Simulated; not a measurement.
Trial structure: Ti(OH)4, start shape: tetrahedral.

```xyz
9

Ti    -0.0477     0.0000     0.0674
O     -0.0477     0.0000     2.2526
H     -0.9268     0.0000     2.6625
O      2.0125     0.0000    -0.6610
H      2.6921     0.0000     0.0312
O     -1.0778     1.7842    -0.6610
H     -0.7635     2.1189    -1.5154
O     -1.0778    -1.7842    -0.6610
H     -0.7635    -2.1189    -1.5154
```
Charge 0, spin multiplicity 1.

Level of theory: B3LYP (VWN5)/def2-TZVP, restricted as run.

After 19 energy evaluations the energy has fallen by 4.47 eV and the intended bonds are there, in a shape that is tetrahedral. The end point (Cs): first-order saddle, 130i cm⁻¹. The lowest imaginary mode moves mainly H3. The symmetry of the start probably held the run here.
Pushed off the saddle, the structure relaxes by a further 0.007 eV and now the bonds are those of the previous point, in a shape that is tetrahedral (now against before: another conformation, H–O–Ti–O torsions 5/6/8/56/62/111° against 0/25/59/94°). The end point (C1): minimum.

Final geometry:
```xyz
9

Ti    -0.0927     0.0218    -0.0989
O     -0.1962     0.1652     1.7048
H     -0.6878    -0.3279     2.3665
O      1.6667    -0.0316    -0.5318
H      2.4460    -0.0636     0.0295
O     -0.8924     1.4471    -0.8938
H     -0.6835     2.3840    -0.8499
O     -0.9434    -1.4730    -0.6624
H     -0.6168    -2.2825    -1.0641
```

Another start of this set ends 0.016 eV lower at this level (tetrahedral; that end against this one: another conformation, H–O–Ti–O torsions 12/107° against 5/6/8/56/62/111°; S4). Bonds are judged by distance (1.2 times the sum of covalent radii, 1.32 for bridging hydrogen, 1.5 where pieces are held stiffly; atoms across a flat four-ring of two O, N, S or halogen bridges, and doubly bridged s-block atoms, are not joined).
